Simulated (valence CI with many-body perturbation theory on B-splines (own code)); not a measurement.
Valence orbitals of Mc9+

Computed by valence CI with perturbative core correlation (CI+MBPT): six valence electrons over a frozen Dirac-Fock core [Rn] 5f14, radial functions for each j: 7 s, 7 p, 8 d, 6 f, 4 g, 1 h, with the one-electron correlation potential Σ1, the two-electron term Σ2, the three-electron term Σ3, Breit, model QED; selected CI, second order for the rest, scaled by the run's own slope (own B-spline code, finite nucleus).

No measured levels were compared; by estimate terms of the open shell hold to 2 to 4 % of their energy, and close levels can change places. Core correlation moves these levels by up to 4000 cm⁻¹, and in measured spectra 5 to 20 % of such shifts remained as error; rates that hang on mixing are uncertain with them. Not all symmetries were solved, so the list stops early. Among the levels kept, up to 980 cm⁻¹ of a level comes from second order outside the variational space, and about a tenth of that is noise between levels of different J, which matters for small intervals. Only levels of the ground parity were solved; by the run's estimate the other parity begins above the list, which can be wrong where configurations are misplaced. The start configuration was taken from a lighter ion of the sequence.

These are the spectroscopic orbitals of the CI (the correlating ones are not listed), shaped by the core and the other valence electrons. h is the expectation value of the core's Dirac-Fock operator, without the valence repulsion; Σ1 is computed up to l = 3 at one energy for each symmetry, that of its lowest orbital but kept below the first core excitation, so for empty shells it is not the orbital's own correlation shift; Breit and QED include the response of the core.

| Orbital | h (hartree) | Σ1 (cm⁻¹) | Breit (cm⁻¹) | QED (cm⁻¹) | ⟨r⟩ (bohr) |
| --- | --- | --- | --- | --- | --- |
| 7s1/2 | -7.4215 | -13989 | 1142 | 1010 | 1.713 |
| 8s1/2 | -4.4942 | -4031 | 457 | 393 | 2.937 |
| 9s1/2 | -3.0485 | -1920 | 244 | 212 | 4.411 |
| 7p1/2 | -6.7201 | -12671 | 1620 | 161 | 1.855 |
| 8p1/2 | -4.1497 | -4000 | 683 | 68.6 | 3.142 |
| 9p1/2 | -2.8512 | -1979 | 366 | 38.4 | 4.683 |
| 7p3/2 | -5.8844 | -7021 | 420 | 142 | 2.160 |
| 8p3/2 | -3.7449 | -2646 | 200 | 67.5 | 3.507 |
| 9p3/2 | -2.6201 | -1400 | 150 | 39.6 | 5.119 |
| 6d3/2 | -8.6475 | -16987 | 921 | -290 | 1.273 |
| 7d3/2 | -4.8896 | -4233 | 321 | -61.5 | 2.523 |
| 8d3/2 | -3.2368 | -1931 | 168 | -29.3 | 3.995 |
| 6d5/2 | -8.3697 | -13963 | 334 | -169 | 1.329 |
| 7d5/2 | -4.7686 | -3956 | 149 | -31.0 | 2.596 |
| 8d5/2 | -3.1725 | -1865 | 86.2 | -14.3 | 4.083 |
| 6f5/2 | -5.7971 | -13439 | -74.1 | -117 | 1.857 |
| 7f5/2 | -3.656 | -4480 | -22.4 | -51.2 | 3.325 |
| 6f7/2 | -5.7503 | -11850 | -197 | -93.3 | 1.879 |
| 7f7/2 | -3.6301 | -3990 | -79.1 | -40.1 | 3.353 |
| 5g7/2 | -5.0223 |  | -472 | -104 | 1.875 |
| 5g9/2 | -5.0202 |  | -519 | -96.5 | 1.878 |

Among the shells of the start configuration 6d5 7s1, Σ1 is largest in size for 6d3/2, where it is 0.90 % of h.

Lowest root of each symmetry, sizes in configuration state functions:

```tsv
J	Parity	Roots	Reference	Variational	Second order	Change by selected CI (cm⁻¹)	Change by second order (cm⁻¹)
0	even	5	14	45579	3672368	-21528	-134
2	even	12	33	37907	19261331	-19244	-774
3	even	10	29	36928	20372887	-17311	-858
4	even	9	26	35352	25135589	-18066	-903
```

The run behind this took 37 min on one thread of Intel Xeon at 2.3 GHz. The host was shared with other jobs.
